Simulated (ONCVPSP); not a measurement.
## Configuration tests for thorium (ONCV)

Th, optimised norm-conserving Vanderbilt (ONCV), made with ONCVPSP 4.0.1 (PBEsol, scalar-relativistic). Core [Xe] 4f14 5d10, reference 6s2 6p6 6d2 7s2. Waves: 6s+7s: rc 2.65 bohr, ncon 4, nbas 7, qcut 4.1 1/bohr, 2 projectors; 6p: rc 2.85 bohr, ncon 4, nbas 7, qcut 6.1 1/bohr, 1 projector; 6d: rc 4.00 bohr, ncon 5, nbas 10, qcut 3.5 1/bohr, 2 projectors, debl 2.1 Ha; f scattering state at 0.41 Ha: rc 3.90 bohr, ncon 5, nbas 8, qcut 2.8 1/bohr, 1 projector. Local part: polynomial inside 2.05 bohr (lpopt 4, dvloc0 4 Ha). Core correction: Teter function, fcfact 5.5, rcfact 1.6.

In the f channel the program set the typed energies aside and used -0.141 Ha.

Energies are relative to the spin-unpolarised reference configuration 6s2 6p6 6d2 7s2; without spin polarisation the order of configurations can differ from experiment.

**Question.** Give the all-electron excitation energy and the error of the potential for: 6s2 6p6 6d2 7s1; 6s2 6p6 6d2 7s0; 6s2 6p6 6d1 7s0; 6s2 6p6 6d2 7s0 7p1.

**Answer.**

```json
{"valence configuration": "6s2 6p6 6d2 7s1", "charge": "+1", "ΔE all-electron (eV)": "6.931", "error AE − PS (meV)": "-5.3"}
{"valence configuration": "6s2 6p6 6d2 7s0", "charge": "+2", "ΔE all-electron (eV)": "19.134", "error AE − PS (meV)": "-26"}
{"valence configuration": "6s2 6p6 6d1 7s0", "charge": "+3", "ΔE all-electron (eV)": "37.946", "error AE − PS (meV)": "-27"}
{"valence configuration": "6s2 6p6 6d2 7s0 7p1", "charge": "+1", "ΔE all-electron (eV)": "10.995", "error AE − PS (meV)": "+41"}
```

Levels in the configuration 6s2 6p6 6d2 7s0:

```tsv
level	all-electron (eV)	pseudo (eV)
6s	-58.878	-58.991
6p	-36.191	-36.197
6d	-14.897	-14.886
```

Time and hardware: the ONCVPSP run behind this took 4.9 s of wall time on one thread (processor not recorded).
